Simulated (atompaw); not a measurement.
Plane-wave convergence, PAW (atompaw) potential for Bk (Z = 97)

```
Element                 : Bk (Z = 97)
Generator               : atompaw 4.2.0.5
Type                    : PAW
Functional              : LDA (PW92)
Relativity              : scalar-relativistic
Frozen core             : [Xe] 4f14 5d10
Valence charge          : 19
Reference configuration : 5f9 6s2 6p6 6d0 7s0 7p0 (charge +2)
Partial waves           : 6s (bound): rc 1.50 bohr; 7s (bound, empty): rc 3.00 bohr; 6p (bound): rc 2.80 bohr; 7p (bound, empty): rc 3.00 bohr; 6d (bound, empty): rc 3.00 bohr; 6d channel at -0.45 Ry: rc 3.00 bohr; 5f (bound): rc 1.50 bohr; 5f channel at -0.85 Ry: rc 1.50 bohr
Local potential         : vpsmatchnc scheme with l = 4 at 0 Ry, radius 2.85 bohr
Core correction         : smooth core density matched at 2.65 bohr
Augmentation charge     : besselshape compensation charge, radius 2.60 bohr; PAW radius 3.00 bohr; waves and projectors: custom rrkj vanderbiltortho
```

The pseudo-atom Hamiltonian at the reference potential is diagonalised in spherical Bessel functions j_l(qr) that vanish at 20 bohr, with q² up to the cutoff. All-electron valence levels (Ry): 6s -5.0697, 7s -1.1254, 6p -2.8012, 7p -0.7180, 6d -0.9824, 5f -1.3127.

Question: How do the lowest levels (Ry) of each channel move with the cutoff, and are there ghosts?

Answer:

```tsv
cutoff (Ry)	s #1	s #2	s #3	p #1	p #2	d #1	d #2	f #1	Σ f·Δε (mRy)
8	-5.0414	-1.1253	-0.4483	-2.7895	-0.7178	-0.9755	-0.3659	-0.3064	9183.4
18	-5.0686	-1.1255	-0.4501	-2.8011	-0.7180	-0.9824	-0.3677	-0.3337	8813.0
40	-5.0694	-1.1255	-0.4516	-2.8012	-0.7180	-0.9824	-0.3678	-1.1821	1175.8
60	-5.0695	-1.1255	-0.4516	-2.8012	-0.7180	-0.9824	-0.3678	-1.3103	21.7
110	-5.0696	-1.1255	-0.4516	-2.8012	-0.7180	-0.9824	-0.3678	-1.3125	1.6
180	-5.0696	-1.1255	-0.4516	-2.8012	-0.7180	-0.9824	-0.3678	-1.3127	0.3
400	-5.0696	-1.1255	-0.4516	-2.8012	-0.7180	-0.9824	-0.3678	-1.3127	0.0
```

Result: no extra level below or beside the all-electron valence levels (s, p, d, f tested); 10 mRy is reached at 80 Ry and 1 mRy at 140 Ry.

Run time: the atompaw run behind this took 11 s (wall time) on one thread (processor not recorded).
